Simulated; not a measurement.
Results of a calculation; reference values are marked as such.
All-electron atom: Pt4+ in [Xe] 4f14 5d6 (the NIST ground configuration). Level of theory: Dirac Kohn-Sham, revPBE, spin-unpolarised, spherical densities, point nucleus; open shells fill j = l - 1/2 first (a radial shooting solver on a logarithmic mesh with Libxc functionals).

Radial electron density D(r) = 4 pi r^2 rho(r):

r (bohr),D(r) (e/bohr)
0.001354,15.70
0.001576,19.46
0.001835,23.99
0.002136,29.38
0.002467,35.34
0.002872,42.58
0.003344,50.77
0.003862,59.33
0.004496,69.00
0.005234,78.99
0.006044,88.29
0.007037,97.32
0.008192,104.8
0.009537,110.1
0.01101,112.4
0.01282,112.0
0.01493,109.0
0.01724,104.8
0.02007,100.8
0.02336,99.56
0.02698,102.6
0.03141,111.1
0.03657,123.5
0.04257,136.0
0.04916,143.6
0.05723,143.3
0.06663,134.3
0.07695,122.4
0.08958,113.8
0.1043,115.4
0.1204,124.9
0.1402,133.9
0.1632,130.4
0.19,111.6
0.2195,88.77
0.2555,74.00
0.2974,75.16
0.3435,83.49
0.3999,86.02
0.4655,75.27
0.5376,57.26
0.6259,39.32
0.7286,28.01
0.8482,22.51
0.9796,19.27
1.14,15.51
1.328,11.15
1.533,7.236
1.785,4.040
2.078,1.971
2.4,0.8706
2.794,0.3105
3.252,0.08905
3.786,0.01927
4.373,0.003290
5.09,0.0003442

D(r) has 4 maxima, at r = 0.0116, 0.0528, 0.147, 0.384 bohr, and minima at 0.0228, 0.0947, 0.272 bohr, inside which lie 2.03, 11.10, 30.08 electrons.

Cost: the calculation behind this took 0.19 s of wall time on one thread of Arm Neoverse V2. The host was shared, so the time is rough.
